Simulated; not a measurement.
A set of 12 reactions (ligand exchange), with CCSD(T)/CBS values in kJ/mol:

```csv
reaction,ΔE
`B[Se][SiH2]C` + `[NH2][ZnH]` → `C[SiH2][NH][ZnH]` + `B[SeH]`,-5.2
`[CH3][AlH][TeH]` + `N=C=O` → `[CH3][AlH][N]=C=O` + H₂Te,-23.8
`B[SiH2]O` + `N=C=N` → `BN=C=N` + `O[SiH3]`,-141.9
`C[S][Mg][SH]` + H₂S → `[SH][Mg][SH]` + CH₃SH,-18.2
`C[CH2][Sn][OH]` + HCl → `[OH][Sn][Cl]` + `CC`,-173.1
`F[Si](Cl)(Cl)Cl` + H₂S → `F[Si](S)(Cl)Cl` + HCl,34.0
`C[Si](Cl)(Cl)c1ccccc1` + H₂S → `C[Si](S)(Cl)Cl` + `c1ccccc1`,-51.2
`F[SiH2]N[SiH2][SiH3]` + HCl → `F[SiH2]N[SiH2]Cl` + SiH₄,-112.6
`[NH2][In]([NH2])[SH]` + `CNC` → `C[N](C)[In]([NH2])[NH2]` + H₂S,87.2
`BBN` + `CBNC` → `BN(C)BC` + `BN`,-128.3
`C#[C][SnH]([CH3])[Cl]` + H–F → `C#[C][SnH]([CH3])[F]` + HCl,38.1
`C=C[SiH2][GeH3]` + NH₃ → `C=C[SiH2]N` + GeH₄,-28.9
```

Program: an electronic-structure code. Geometries: PBE0-D4/def2-TZVP. ΔE: electronic, gas phase. CBS: MP2 limit from def2 TZ/QZ plus the TZ coupled-cluster correction, frozen cores. This one scheme is used for every species. DFT in def2-TZVPP. B3LYP here is the variant with VWN-RPA as its local correlation; programs differ in this. def2 core potentials past Kr. For Ge, In, Mg, Se, Sn, Te outer-core shells are correlated without core-valence functions, which leaves a few kJ/mol of doubt a bond. Scalar relativity is left out up to krypton. Each species was taken in one conformer, which may not be the lowest.

(1) Give the mean, mean absolute and largest difference (level minus CCSD(T)/CBS, kJ/mol) for: r2SCAN-D4, B3LYP-D4, ωB97M-V, PBE, r2SCAN, PBE0, B3LYP, HF/def2-TZVPP, MP2/def2-TZVPP, SCS-MP2/def2-TZVPP, CCSD/def2-TZVPP, SCS-MP2/def2-QZVPP, HF/CBS(def2), MP2/CBS(def2). (Best estimate.)

The largest T1 diagnostic in the set is 0.018, for `N=C=O` (customary mark 0.02).

CCSD(T)/CBS is a level of theory with its own doubt, and the functionals carry their triple-zeta basis error, so these figures describe this set and don't rank the functionals.

Answers

(1) The calculation gave: 
```csv
level,mean,mean absolute,largest
r2SCAN-D4,-0.7,4.3,11.1
B3LYP-D4,-2.0,4.2,-9.6
ωB97M-V,-2.1,3.8,8.2
PBE,3.1,8.4,17.0
r2SCAN,-1.1,5.0,12.8
PBE0,2.3,6.5,17.5
B3LYP,-3.6,8.0,-15.8
HF/def2-TZVPP,-7.2,13.6,-25.6
MP2/def2-TZVPP,-1.8,4.1,-10.6
SCS-MP2/def2-TZVPP,-3.2,4.5,-8.8
CCSD/def2-TZVPP,-0.8,3.2,-9.2
SCS-MP2/def2-QZVPP,-3.4,4.1,-10.1
HF/CBS(def2),-8.1,14.4,-27.5
MP2/CBS(def2),-1.7,4.3,-10.4
```

Wall times of runs on species here (2 to 18 atoms): PBE0-D4/def2-TZVPP single point (42 runs), 0.15 to 8.5 s each on 2 to 6 threads, plus one NVIDIA H100 GPU for 2 of the runs; B97M-V/def2-TZVPP single point (37 runs), 0.45 to 25 s each on 2 to 6 threads, plus one NVIDIA H100 GPU for 2 of the runs; MP2/def2-QZVPP single point (22 runs), 4.3 to 51 s each on 2 to 6 threads, plus one NVIDIA H100 GPU for 2 of the runs; PBE0-D4/def2-TZVP vibrational analysis (34 runs), 1.2 s to 5.3 min each on 2 to 4 threads, plus one NVIDIA H100 GPU for 2 of the runs. They ran on various AMD EPYC, Arm Neoverse and Intel Xeon processors (where recorded). Some hosts and some GPUs were shared with other jobs. The program was a development build.
